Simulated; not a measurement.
## Nudged elastic band run: BCl2H3O

Input file:

```yaml
crystal:
  periodic: [false, false, false]
  atoms:
    - { symbol: B, position_ang: [-0.00354, -0.083265, 0.162665] }
    - { symbol: Cl, position_ang: [-0.051227, 0.622813, 1.852598] }
    - { symbol: H, position_ang: [1.020142, 0.075676, -0.419556] }
    - { symbol: Cl, position_ang: [-1.509367, 0.196643, -0.84581] }
    - { symbol: O, position_ang: [-0.072474, -1.736092, 0.4679] }
    - { symbol: H, position_ang: [-0.805686, -2.136059, 0.009417] }
    - { symbol: H, position_ang: [-0.161947, -1.900916, 1.401785] }
basis:
  gaussian: { orbitals: def2-SVP }
hamiltonian:
  xc: hf
neb:
  order_check: false
  images: 5
  f_tol: 0.05
  max_iterations: 60
  final_atoms:
    - { symbol: B, position_ang: [-0.32711149, -0.28606162, -0.67501395] }
    - { symbol: Cl, position_ang: [0.83814073, -0.75869213, 3.41024383] }
    - { symbol: H, position_ang: [0.37454469, 0.64912853, -0.46110438] }
    - { symbol: Cl, position_ang: [-1.06080692, -0.48957016, -2.27820398] }
    - { symbol: O, position_ang: [-0.5615775, -1.18088265, 0.29153631] }
    - { symbol: H, position_ang: [-1.12845525, -1.9020852, 0.05474137] }
    - { symbol: H, position_ang: [0.28116673, -0.99303677, 2.2867998] }
  initial_path:
    images:
      - { positions_ang: [[-0.00354, -0.083265, 0.162665], [-0.051227, 0.622813, 1.852598], [1.020142, 0.075676, -0.419556], [-1.509367, 0.196643, -0.84581], [-0.072474, -1.736092, 0.4679], [-0.805686, -2.136059, 0.009417], [-0.161947, -1.900916, 1.401785]] }
      - { positions_ang: [[0.00463835, -0.05840626, 0.10742779], [-0.02956311, 0.41636147, 1.97070138], [1.03110523, 0.03684701, -0.47787257], [-1.5349518, 0.14152815, -0.87672117], [-0.12989233, -1.69300764, 0.49329312], [-0.75746482, -2.14140697, -0.05945559], [-0.16797053, -1.66311576, 1.47162604]] }
      - { positions_ang: [[0.0128167, -0.03354752, 0.05219057], [-0.00789921, 0.20990993, 2.08880476], [1.04206845, -0.00198197, -0.53618914], [-1.56053659, 0.0864133, -0.90763234], [-0.18731065, -1.64992329, 0.51868624], [-0.70924363, -2.14675493, -0.12832817], [-0.17399407, -1.42531552, 1.54146707]] }
      - { positions_ang: [[0.02099506, -0.00868878, -0.00304664], [0.01376468, 0.0034584, 2.20690815], [1.05303168, -0.04081096, -0.59450571], [-1.58612139, 0.03129845, -0.93854351], [-0.24472898, -1.60683893, 0.54407936], [-0.66102245, -2.1521029, -0.19720076], [-0.1800176, -1.18751529, 1.61130811]] }
      - { positions_ang: [[-0.09504046, -0.10114639, -0.22703574], [0.2885567, -0.25059178, 2.60802004], [0.82686935, 0.18916887, -0.5500386], [-1.41101656, -0.14232442, -1.385097], [-0.35034515, -1.46485351, 0.45989834], [-0.81683338, -2.06876367, -0.11322005], [-0.02628949, -1.12268911, 1.83647201]] }
      - { positions_ang: [[-0.21107597, -0.19360401, -0.45102485], [0.56334871, -0.50464196, 3.00913194], [0.60070702, 0.4191487, -0.50557149], [-1.23591174, -0.31594729, -1.83165049], [-0.45596133, -1.32286808, 0.37571733], [-0.97264431, -1.98542443, -0.02923934], [0.12743862, -1.05786294, 2.0616359]] }
      - { positions_ang: [[-0.32711149, -0.28606162, -0.67501395], [0.83814073, -0.75869213, 3.41024383], [0.37454469, 0.64912853, -0.46110438], [-1.06080692, -0.48957016, -2.27820398], [-0.5615775, -1.18088265, 0.29153631], [-1.12845525, -1.9020852, 0.05474137], [0.28116673, -0.99303677, 2.2867998]] }
```

Command:

```bash
$ dft run input.yaml --threads 1 --pin off --max-ram 2048MiB --backend cpu --events-out ev --progress --plain --runs-dir out
```

Output, in part (warnings, iteration lines, the closing report on the highest movable image, with atoms numbered from 0):

```
NEB end point (image 0): max|allowed force component| = 2.971e-2 eV/Å (the criterion of neb.relax_end_points is 1.000e-2)
NEB end point (image 6): max|allowed force component| = 1.936e-2 eV/Å (the criterion of neb.relax_end_points is 1.000e-2)
NEB iter   1: max|band force component| = 8.587e0 eV/Å  barrier→ = 3.4921 eV  barrier← = 3.9959 eV  Δτ_max = 0.1916 Å  (238 SCF iters)
NEB iter   2: max|band force component| = 5.379e0 eV/Å  barrier→ = 2.1814 eV  barrier← = 2.6853 eV  Δτ_max = 0.1951 Å  (161 SCF iters)
NEB iter   3: max|band force component| = 2.544e0 eV/Å  barrier→ = 1.3581 eV  barrier← = 1.8620 eV  Δτ_max = 0.1925 Å  (165 SCF iters)
NEB iter   4: max|band force component| = 2.007e0 eV/Å  barrier→ = 1.4391 eV  barrier← = 1.9430 eV  Δτ_max = 0.2000 Å  (166 SCF iters)
NEB iter   5: max|band force component| = 1.451e0 eV/Å  barrier→ = 1.2254 eV  barrier← = 1.7292 eV  Δτ_max = 0.0899 Å  (164 SCF iters)
NEB iter   6: max|band force component| = 1.228e0 eV/Å  barrier→ = 1.0991 eV  barrier← = 1.6030 eV  Δτ_max = 0.1970 Å  (169 SCF iters)
NEB iter   7: max|band force component| = 1.408e0 eV/Å  barrier→ = 0.9354 eV  barrier← = 1.4393 eV  Δτ_max = 0.0999 Å  (164 SCF iters)
NEB iter   8: max|band force component| = 1.725e0 eV/Å  barrier→ = 0.7356 eV  barrier← = 1.2395 eV  Δτ_max = 0.0494 Å  (168 SCF iters)
NEB iter   9: max|band force component| = 1.555e0 eV/Å  barrier→ = 0.6619 eV  barrier← = 1.1658 eV  Δτ_max = 0.0493 Å  (170 SCF iters)
NEB iter  10: max|band force component| = 1.384e0 eV/Å  barrier→ = 0.6168 eV  barrier← = 1.1207 eV  Δτ_max = 0.0995 Å  (168 SCF iters)
NEB iter  11: max|band force component| = 6.327e-1 eV/Å  barrier→ = 0.5847 eV  barrier← = 1.0886 eV  Δτ_max = 0.0641 Å  (168 SCF iters)
NEB iter  12: max|band force component| = 1.216e0 eV/Å  barrier→ = 0.5801 eV  barrier← = 1.0839 eV  CI = image 1  Δτ_max = 0.0989 Å  (160 SCF iters)
NEB iter  13: max|band force component| = 1.586e0 eV/Å  barrier→ = 0.7669 eV  barrier← = 1.2708 eV  CI = image 1  Δτ_max = 0.1990 Å  (168 SCF iters)
NEB iter  14: max|band force component| = 1.090e0 eV/Å  barrier→ = 1.1060 eV  barrier← = 1.6099 eV  CI = image 1  Δτ_max = 0.0948 Å  (168 SCF iters)
NEB iter  15: max|band force component| = 5.392e-1 eV/Å  barrier→ = 1.1376 eV  barrier← = 1.6415 eV  CI = image 1  Δτ_max = 0.0462 Å  (171 SCF iters)
NEB iter  16: max|band force component| = 4.355e-1 eV/Å  barrier→ = 1.1252 eV  barrier← = 1.6291 eV  CI = image 1  Δτ_max = 0.0212 Å  (161 SCF iters)
NEB iter  17: max|band force component| = 2.186e-1 eV/Å  barrier→ = 1.1180 eV  barrier← = 1.6219 eV  CI = image 1  Δτ_max = 0.2000 Å  (163 SCF iters)
NEB iter  18: max|band force component| = 2.369e0 eV/Å  barrier→ = 1.1127 eV  barrier← = 1.6166 eV  CI = image 1  Δτ_max = 0.0983 Å  (168 SCF iters)
NEB iter  19: max|band force component| = 8.946e-1 eV/Å  barrier→ = 1.1110 eV  barrier← = 1.6149 eV  CI = image 1  Δτ_max = 0.1901 Å  (173 SCF iters)
NEB iter  20: max|band force component| = 5.924e-1 eV/Å  barrier→ = 1.1086 eV  barrier← = 1.6125 eV  CI = image 1  Δτ_max = 0.1977 Å  (163 SCF iters)
NEB iter  21: max|band force component| = 2.018e0 eV/Å  barrier→ = 1.1074 eV  barrier← = 1.6113 eV  CI = image 1  Δτ_max = 0.1016 Å  (172 SCF iters)
NEB iter  22: max|band force component| = 3.910e-1 eV/Å  barrier→ = 1.1071 eV  barrier← = 1.6110 eV  CI = image 1  Δτ_max = 0.0448 Å  (162 SCF iters)
NEB iter  23: max|band force component| = 1.280e-1 eV/Å  barrier→ = 1.1070 eV  barrier← = 1.6109 eV  CI = image 1  Δτ_max = 0.0109 Å  (145 SCF iters)
NEB iter  24: max|band force component| = 7.243e-2 eV/Å  barrier→ = 1.1070 eV  barrier← = 1.6108 eV  CI = image 1  Δτ_max = 0.0903 Å  (142 SCF iters)
NEB iter  25: max|band force component| = 1.671e-1 eV/Å  barrier→ = 1.1069 eV  barrier← = 1.6108 eV  CI = image 1  Δτ_max = 0.0467 Å  (143 SCF iters)
NEB iter  26: max|band force component| = 4.851e-2 eV/Å  barrier→ = 1.1069 eV  barrier← = 1.6108 eV  CI = image 1  Δτ_max = 0.0000 Å  (321 SCF iters)
Total energy: -27754.79218516 eV, -1019.9697999308 hartree
Atom 0 at    -0.027507    -0.324995    -0.175508 Å, force    -0.002115     0.001617     0.001507 eV/Å
Atom 1 at    -0.090644     0.140946     2.223938 Å, force    -0.000113    -0.000885    -0.001265 eV/Å
Atom 2 at     1.037798     0.118862    -0.413397 Å, force     0.000368    -0.000163     0.000019 eV/Å
Atom 3 at    -1.486812     0.202189    -1.003572 Å, force     0.000352    -0.000127    -0.000255 eV/Å
Atom 4 at    -0.075617    -1.687127     0.364619 Å, force     0.002468    -0.004754    -0.002707 eV/Å
Atom 5 at    -0.906618    -2.129273     0.219209 Å, force    -0.000993     0.001801     0.000276 eV/Å
Atom 6 at    -0.034700    -1.281802     1.413711 Å, force     0.000032     0.002511     0.002425 eV/Å
Dipole moment:    -0.150251    -0.748153    -0.504661 e Å
```

The run converged. Neighbouring images differ by up to 1.3 eV, so the band resolves the path poorly. A vibrational analysis at the climbing image gives one clearly imaginary mode, 1208i cm⁻¹: a first-order saddle point. The orbitals stay closed-shell, which can raise the energy where a bond breaks towards radicals; this wasn't checked here.

Final band (atoms are numbered from 1 in the order of the input):

| image | path coordinate (Å) | energy (kJ/mol) | B1–Cl2 (Å) | O5–H7 (Å) | Cl2–H7 (Å) |
| --- | --- | --- | --- | --- | --- |
| 0 | 0.00 | 0.0 | 1.83 | 0.95 | 2.57 |
| 1 | 1.02 | 106.8 | 2.45 | 1.13 | 1.64 |
| 2 | 1.74 | -22.1 | 2.98 | 1.87 | 1.29 |
| 3 | 2.45 | -44.7 | 3.53 | 2.33 | 1.27 |
| 4 | 3.17 | -46.9 | 3.91 | 2.27 | 1.27 |
| 5 | 3.89 | -48.1 | 4.13 | 2.19 | 1.28 |
| 6 | 4.61 | -48.6 | 4.27 | 2.17 | 1.28 |

The run took 2.5 min on 1 thread of Arm Neoverse V1, with other jobs on the host, peak memory 0.17 GiB.
